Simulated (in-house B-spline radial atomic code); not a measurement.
Configurations of Ac IX (Ac8+), with energies counted from [Xe] 4f14 5d10 6s2 (6p1/2)1. All numbers are computed (Dirac-Hartree-Fock, average of each configuration as written; Fermi nucleus of rms radius 5.66974 fm) with a B-spline radial code for spherical atoms, not measured. Energies include first-order Breit, QED and recoil terms.

Occupations are held fixed; configurations that lie above the ionisation limit could autoionise.

```csv
configuration,E - E(ref) (eV),highest orbital,its <r> (bohr)
[Xe] 4f14 5d10 6s2 (6p3/2)1,9.3977,6p3/2,1.76
[Xe] 4f14 5d10 6s2 (9p3/2)1,86.888,9p3/2,6.722
[Xe] (4f5/2)5 (4f7/2)8 5d10 6s2 (6p3/2)1 (7p1/2)1,369.86,7p1/2,2.887
[Xe] (4f5/2)6 (4f7/2)7 5d10 6s2 (6p1/2)1 10s1,391.44,10s1/2,8.211
[Kr] (4d3/2)3 (4d5/2)6 4f14 5s2 5p6 5d10 6s2 (6p1/2)1 (8f7/2)1,761.52,8f7/2,6.658
[Kr] (4d3/2)3 (4d5/2)6 4f14 5s2 5p6 5d10 6s2 (6p1/2)1 (9g9/2)1,772.52,9g9/2,11.69
```

Question: Order these further configurations by energy, lowest first.
A. [Xe] 4f14 5d10 6s1 (6p3/2)1 (10d5/2)1
B. [Xe] 4f14 (5d3/2)3 (5d5/2)6 6s2 (6p3/2)1 9s1
C. [Kr] 4d10 4f14 5s2 (5p1/2)1 (5p3/2)4 5d10 6s2 (6p3/2)1 (7g9/2)1
D. [Xe] 4f14 5d10 6s1 (6p1/2)1 (7g9/2)1
E. [Kr] (4d3/2)4 (4d5/2)5 4f14 5s2 5p6 5d10 6s2 (6p1/2)1 (10g9/2)1

Answer: D (107.12 eV), A (122.61 eV), B (166.32 eV), C (308.24 eV), E (739.76 eV).

Question: How far above the reference does [Xe] 4f14 5d10 6s2 (6d3/2)1 lie?

Answer: 35.479 eV; its least bound orbital is 6d3/2 with <r> = 2.118 bohr.

Question: How far above the reference does [Xe] 4f14 5d10 6s1 (6p1/2)1 (6f7/2)1 lie?

Answer: 78.794 eV; its least bound orbital is 6f7/2 with <r> = 2.932 bohr.

Run times: 14 timed runs behind this took 1.5 to 1.9 s of wall time each (median 1.7 s), on one thread (processor not recorded).
